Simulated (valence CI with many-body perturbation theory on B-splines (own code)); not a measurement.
# E1 line list for Fl XCIX

Level of theory: valence CI with perturbative core correlation (CI+MBPT): six valence electrons over a frozen Dirac-Fock core [Ne], radial functions for each j: 9 s, 9 p, 8 d, 6 f, 3 g, 1 h, with the one-electron correlation potential Σ1, the two-electron term Σ2, the three-electron term Σ3, Breit, model QED; selected CI, second order for the rest, scaled by the run's own slope (own B-spline code, finite nucleus).

The last digits are not significant, and no measured levels were compared; by estimate large intervals hold to a few tenths of a per cent, small ones and those within an open d or f shell to about a per cent. Among the levels kept, up to 1800 cm⁻¹ of a level comes from second order outside the variational space, and about a tenth of that is noise between levels of different J, which matters for small intervals. The start configuration was taken from a lighter ion of the sequence.

Lines 101 to 150 of 194 in falling wavelength, among levels below 309.11 Ry, chosen from the strongest by gf and those to the six lowest levels. Wavelengths and rates use the calculated energies. Electric multipoles are in the length gauge with retardation, E1 and E2 with the static RPA response of the core. Weak lines are less certain than strong ones. Lines between different terms over intervals too small for the method are left out, as are lines whose strength nearly cancels. The highest levels of a list are the least certain.

Levels are named by their leading jj configuration (3d3/2^4 stands for four electrons in 3d with j = 3/2), which in mixed levels can hold well under half, so a name can repeat and another be missing. Letters in brackets count levels of one name in rising energy.

```
λ vac (Å)                               Upper                               Lower   A (s⁻¹)  S (a.u.)
    26.42      (3s^2 3p1/2^2 3d3/2 3d5/2) J=4      (3s^2 3p1/2^2 3p3/2 3d5/2) J=4  4.51e+10  3.69e-03
    26.38  (3s 3p1/2^2 3p3/2^2 3d3/2) J=2 [b]            (3s 3p1/2^2 3p3/2^3) J=2  8.77e+09  3.97e-04
    26.35  (3s 3p1/2^2 3p3/2^2 3d3/2) J=2 [c]  (3s^2 3p1/2 3p3/2^2 3d3/2) J=2 [a]  1.07e+10  4.85e-04
    25.94  (3s^2 3p1/2 3p3/2 3d3/2^2) J=2 [b]  (3s^2 3p1/2 3p3/2^2 3d3/2) J=2 [b]  3.54e+09  1.53e-04
    25.89  (3s^2 3p1/2 3p3/2^2 3d3/2) J=2 [c]            (3s^2 3p1/2 3p3/2^3) J=2  6.35e+09  2.72e-04
    24.56  (3s^2 3p1/2 3p3/2^2 3d3/2) J=1 [c]            (3s^2 3p1/2 3p3/2^3) J=1  2.80e+10  6.15e-04
    24.12  (3s^2 3p1/2 3p3/2 3d3/2^2) J=2 [b]  (3s^2 3p1/2 3p3/2^2 3d3/2) J=1 [b]  5.79e+09  2.00e-04
    24.01  (3s^2 3p1/2 3p3/2^2 3d3/2) J=1 [d]            (3s^2 3p1/2 3p3/2^3) J=2  7.56e+09  1.55e-04
    12.28          (3s^2 3p1/2^2 3d5/2^2) J=2      (3s^2 3p1/2^2 3p3/2 3d5/2) J=1  2.07e+12  9.46e-03
    12.24          (3s^2 3p1/2^2 3d5/2^2) J=4      (3s^2 3p1/2^2 3p3/2 3d5/2) J=3  5.56e+12  4.53e-02
    12.17      (3s^2 3p1/2^2 3d3/2 3d5/2) J=3      (3s^2 3p1/2^2 3p3/2 3d3/2) J=3  7.08e+11  4.41e-03
    12.13      (3s^2 3p1/2^2 3p3/2 3d5/2) J=2          (3s^2 3p1/2^2 3p3/2^2) J=2  2.57e+12  1.13e-02
    12.02          (3s^2 3p1/2^2 3d5/2^2) J=2      (3s^2 3p1/2^2 3p3/2 3d5/2) J=3  1.03e+12  4.44e-03
    11.99      (3s^2 3p1/2^2 3d3/2 3d5/2) J=3      (3s^2 3p1/2^2 3p3/2 3d3/2) J=2  3.13e+12  1.86e-02
    11.97      (3s^2 3p1/2^2 3d3/2 3d5/2) J=2      (3s^2 3p1/2^2 3p3/2 3d3/2) J=1  2.46e+12  1.04e-02
    11.96      (3s^2 3p1/2^2 3p3/2 3d5/2) J=1          (3s^2 3p1/2^2 3p3/2^2) J=0  3.89e+12  9.85e-03
    11.95      (3s^2 3p1/2^2 3d3/2 3d5/2) J=2      (3s^2 3p1/2^2 3p3/2 3d3/2) J=3  1.10e+11  4.65e-04
    11.89      (3s^2 3p1/2^2 3d3/2 3d5/2) J=4      (3s^2 3p1/2^2 3p3/2 3d3/2) J=3  4.06e+12  3.04e-02
    11.84      (3s^2 3p1/2^2 3d3/2 3d5/2) J=1      (3s^2 3p1/2^2 3p3/2 3d3/2) J=0  2.07e+12  5.09e-03
    11.83      (3s^2 3p1/2^2 3d3/2 3d5/2) J=1      (3s^2 3p1/2^2 3p3/2 3d3/2) J=1  1.89e+12  4.64e-03
    11.80      (3s^2 3p1/2^2 3p3/2 3d5/2) J=3          (3s^2 3p1/2^2 3p3/2^2) J=2  6.69e+12  3.80e-02
    11.78      (3s^2 3p1/2^2 3d3/2 3d5/2) J=2      (3s^2 3p1/2^2 3p3/2 3d3/2) J=2  1.49e+12  5.99e-03
    11.76          (3s^2 3p1/2^2 3d5/2^2) J=0      (3s^2 3p1/2^2 3p3/2 3d5/2) J=1  8.93e+12  7.17e-03
    11.71          (3s^2 3p1/2^2 3d5/2^2) J=4      (3s^2 3p1/2^2 3p3/2 3d5/2) J=4  2.08e+12  1.48e-02
    11.70          (3s^2 3p1/2^2 3d5/2^2) J=2      (3s^2 3p1/2^2 3p3/2 3d5/2) J=2  5.19e+12  2.05e-02
    11.65      (3s^2 3p1/2^2 3d3/2 3d5/2) J=1      (3s^2 3p1/2^2 3p3/2 3d3/2) J=2  2.40e+11  5.61e-04
    11.57      (3s^2 3p1/2^2 3p3/2 3d5/2) J=1          (3s^2 3p1/2^2 3p3/2^2) J=2  4.47e+11  1.02e-03
    7.596          (3s^2 3p1/2^2 3d5/2^2) J=4      (3s^2 3p1/2^2 3p3/2 3d3/2) J=3  6.86e+09  1.34e-05
    7.518          (3s^2 3p1/2^2 3d5/2^2) J=2      (3s^2 3p1/2^2 3p3/2 3d3/2) J=1  7.91e+09  8.30e-06
    7.511          (3s^2 3p1/2^2 3d5/2^2) J=2      (3s^2 3p1/2^2 3p3/2 3d3/2) J=3  1.66e+09  1.73e-06
    7.444          (3s^2 3p1/2^2 3d5/2^2) J=2      (3s^2 3p1/2^2 3p3/2 3d3/2) J=2  2.73e+09  2.78e-06
    7.319          (3s^2 3p1/2^2 3d5/2^2) J=0      (3s^2 3p1/2^2 3p3/2 3d3/2) J=1  5.14e+08  9.95e-08
    4.357            (3s^2 3p1/2 3p3/2^3) J=1      (3s^2 3p1/2^2 3p3/2 3d3/2) J=0  1.50e+10  1.83e-06
    4.355            (3s^2 3p1/2 3p3/2^3) J=1      (3s^2 3p1/2^2 3p3/2 3d3/2) J=1  3.01e+10  3.68e-06
    4.336            (3s^2 3p1/2 3p3/2^3) J=2      (3s^2 3p1/2^2 3p3/2 3d3/2) J=1  9.79e+10  1.97e-05
    4.333            (3s^2 3p1/2 3p3/2^3) J=2      (3s^2 3p1/2^2 3p3/2 3d3/2) J=3  1.27e+08  2.55e-08
    4.330            (3s^2 3p1/2 3p3/2^3) J=1      (3s^2 3p1/2^2 3p3/2 3d3/2) J=2  1.90e+08  2.28e-08
    4.311            (3s^2 3p1/2 3p3/2^3) J=2      (3s^2 3p1/2^2 3p3/2 3d3/2) J=2  8.69e+10  1.72e-05
    4.134      (3s 3p1/2^2 3p3/2^2 3d3/2) J=4      (3s^2 3p1/2^2 3p3/2 3d5/2) J=3  3.72e+11  1.17e-04
    4.103  (3s 3p1/2^2 3p3/2^2 3d3/2) J=3 [a]      (3s^2 3p1/2^2 3p3/2 3d5/2) J=2  1.47e+11  3.51e-05
    4.085  (3s 3p1/2^2 3p3/2^2 3d3/2) J=2 [b]      (3s^2 3p1/2^2 3p3/2 3d5/2) J=1  2.17e+11  3.65e-05
    3.449  (3s 3p1/2^2 3p3/2^2 3d3/2) J=2 [a]      (3s^2 3p1/2^2 3p3/2 3d3/2) J=1  1.50e+13  1.52e-03
    3.448  (3s 3p1/2^2 3p3/2^2 3d3/2) J=2 [a]      (3s^2 3p1/2^2 3p3/2 3d3/2) J=3  1.18e+11  1.19e-05
    3.445  (3s 3p1/2^2 3p3/2^2 3d3/2) J=1 [a]      (3s^2 3p1/2^2 3p3/2 3d3/2) J=0  1.76e+13  1.06e-03
    3.444  (3s 3p1/2^2 3p3/2^2 3d3/2) J=1 [a]      (3s^2 3p1/2^2 3p3/2 3d3/2) J=1  1.21e+13  7.32e-04
    3.434  (3s 3p1/2^2 3p3/2^2 3d3/2) J=2 [a]      (3s^2 3p1/2^2 3p3/2 3d3/2) J=2  7.05e+12  7.05e-04
    3.432  (3s 3p1/2^2 3p3/2^2 3d3/2) J=3 [a]      (3s^2 3p1/2^2 3p3/2 3d3/2) J=3  1.63e+12  2.28e-04
    3.428  (3s 3p1/2^2 3p3/2^2 3d3/2) J=1 [a]      (3s^2 3p1/2^2 3p3/2 3d3/2) J=2  6.11e+11  3.65e-05
    3.427      (3s 3p1/2^2 3p3/2^2 3d3/2) J=4      (3s^2 3p1/2^2 3p3/2 3d3/2) J=3  3.34e+13  5.97e-03
    3.421  (3s^2 3p1/2 3p3/2^2 3d3/2) J=1 [a]          (3s^2 3p1/2^2 3p3/2^2) J=0  9.28e+12  5.50e-04
```

Cost: the calculation behind this took 6.6 min on one thread of Intel Xeon at 2.3 GHz. The host was shared with other jobs.
